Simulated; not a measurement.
All-electron atom: Ir II in [Xe] 4f14 5d7 6s1. All-electron calculation, scalar-relativistic Kohn-Sham, exchange-only B88, spin-polarised, spherical densities, finite nucleus; open shells are filled with parallel spins first (spin-orbit coupling, left out, can overturn this in heavy ions); Fermi nuclear charge, rms radius 5.4032 fm. Program: a radial shooting solver on a logarithmic mesh with Libxc functionals.

X-ray form factor f0, the Fourier transform of the density (f0(0) = 76):

sin(theta)/lambda (1/angstrom),f0 (electrons)
0.05,75.057
0.1,72.520
0.15,69.036
0.2,65.203
0.25,61.387
0.3,57.754
0.4,51.225
0.5,45.667
0.6,40.933
0.8,33.257
1,27.297
1.25,21.849
1.5,18.282
2,14.352

Cost: the run behind this needed 0.42 s on one thread of Arm Neoverse N1. The host was shared, so the time is rough.
